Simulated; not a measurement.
A set of 12 reactions (ligand exchange), with CCSD(T)/CBS values in kJ/mol:

```csv
reaction,ΔE
`FC(F)[O][GaH2]` + `FCS` → `FC[S][GaH2]` + `OC(F)F`,-25.1
`[NH2][Y]([NH2])[O][SiH3]` + NH₃ → `[NH2][Y]([NH2])[NH2]` + `O[SiH3]`,111.5
`OC(O)[NH][SbH2]` + `O[SiH3]` → `[SiH3][O][SbH2]` + `NC(O)O`,-34.0
`[CH3][Sc]([NH2])[OH]` + H–F → `[CH3][Sc]([NH2])[F]` + H₂O,-50.8
`CBC[SiH2]F` + `O[SiH2][SiH3]` → `F[SiH2]O[SiH2][SiH3]` + `CBC`,-110.4
`O=C(O)[Se][GaH2]` + `O[SiH3]` → `[SiH3][O][GaH2]` + `O=C(O)[SeH]`,33.2
`CB(F)[CH2][AlH2]` + HI → `[AlH2][I]` + `CB(C)F`,-138.8
`C[SiH2][CH2][GaH2]` + `O[SiH](S)Cl` → `S[SiH](Cl)[O][GaH2]` + `C[SiH2]C`,-89.4
`[NH2][Y]([NH2])[O][SiH3]` + `BN[SiH2]Cl` → `BN([SiH3])[SiH2]Cl` + `[NH2][Y]([NH2])[OH]`,73.0
`[F][Ga]([Br])[SnH3]` + `CNC` → `C[N](C)[Ga]([F])[Br]` + `[SnH4]`,26.3
`C[SiH2][CH2][GaH2]` + HCl → `Cl[SiH2][CH2][GaH2]` + CH₄,-118.6
`N[SiH2]B(O)O` + `[SiH3]S` → `OB(O)S[SiH3]` + `N[SiH3]`,-75.8
```

Isolated molecules relaxed with PBE0-D4/def2-TZVP; ΔE leaves out vibrations. CCSD(T)/CBS adds triple-zeta CCSD(T) − MP2 to the extrapolated MP2 energy (def2 sets, frozen cores). This one scheme is used for every species. Functionals use def2-TZVPP. B3LYP here is the variant with VWN-RPA as its local correlation; programs differ in this. def2 core potentials past Kr. For Br, Ga, I, Sb, Sc, Se, Sn, Y outer-core shells are correlated without core-valence functions, which leaves a few kJ/mol of doubt a bond. Scalar relativity is left out up to krypton. Each species was taken in one conformer, which may not be the lowest. Close contacts that the SMILES don't draw, and that count in the energies: Ga···F 2.23 Å in `FC(F)[O][GaH2]`; Ga···O 2.18 Å in `O=C(O)[Se][GaH2]`; Ga···Cl 2.78 Å in `Cl[SiH2][CH2][GaH2]`.

(1) Give the mean, mean absolute and largest difference (level minus CCSD(T)/CBS, kJ/mol) for: PBE-D4, B3LYP-D4, ωB97M-V, B2PLYP, r2SCAN, B3LYP, HF/def2-TZVPP, MP2/def2-TZVPP, SCS-MP2/def2-TZVPP, CCSD/def2-TZVPP, CCSD(T)/def2-TZVPP, MP2/def2-QZVPP, SCS-MP2/def2-QZVPP, CCSD/CBS(def2). (Best estimate.)

The largest T1 diagnostic in the set is 0.015, for `[CH3][Sc]([NH2])[F]` (customary mark 0.02).

CCSD(T)/CBS is a level of theory with its own doubt, and the functionals carry their triple-zeta basis error, so these figures describe this set and don't rank the functionals.

Answers

(1) The calculation gave: 
```
             level  mean  mean absolute  largest
            PBE-D4   2.1            6.6     15.6
          B3LYP-D4  -1.5            4.2     -9.7
           ωB97M-V  -0.4            3.1     -8.8
            B2PLYP  -1.5            4.2    -10.4
            r2SCAN  -0.9            4.3    -13.8
             B3LYP  -0.7            6.9    -14.1
     HF/def2-TZVPP  -6.9           12.0    -22.4
    MP2/def2-TZVPP  -1.4            3.5    -11.7
SCS-MP2/def2-TZVPP  -2.2            4.6    -11.4
   CCSD/def2-TZVPP  -0.7            3.9     -7.9
CCSD(T)/def2-TZVPP  -0.1            3.5     -9.8
    MP2/def2-QZVPP  -1.5            3.0     -8.4
SCS-MP2/def2-QZVPP  -2.4            4.2     -7.3
    CCSD/CBS(def2)  -0.6            1.8     -3.4
```

Wall times of runs on species here (2 to 13 atoms): PBE-D4/def2-TZVPP single point (44 runs), 0.2 to 4.7 s each on 2 to 4 threads, plus one NVIDIA H100 GPU for one of the runs; B3LYP-D4/def2-TZVPP single point (44 runs), 0.25 to 10 s each on 2 to 4 threads, plus one NVIDIA H100 GPU for one of the runs; B97M-V/def2-TZVPP single point (42 runs), 0.45 to 14 s each on 2 to 4 threads, plus one NVIDIA H100 GPU for one of the runs; wB97M-V/def2-TZVPP single point (44 runs), 0.55 to 20 s each on 2 to 4 threads, plus one NVIDIA H100 GPU for one of the runs; PBE0-D4/def2-TZVP relaxation (44 runs), 0.65 s to 3 min each on 2 to 4 threads, plus one NVIDIA H100 GPU for one of the runs; PBE0-D4/def2-TZVP vibrational analysis (42 runs), 0.8 s to 3.8 min each on 2 to 4 threads, plus one NVIDIA H100 GPU for one of the runs. They ran on various AMD EPYC, Arm Neoverse and Intel Xeon processors (where recorded). Some hosts and some GPUs were shared with other jobs. The program was a development build.
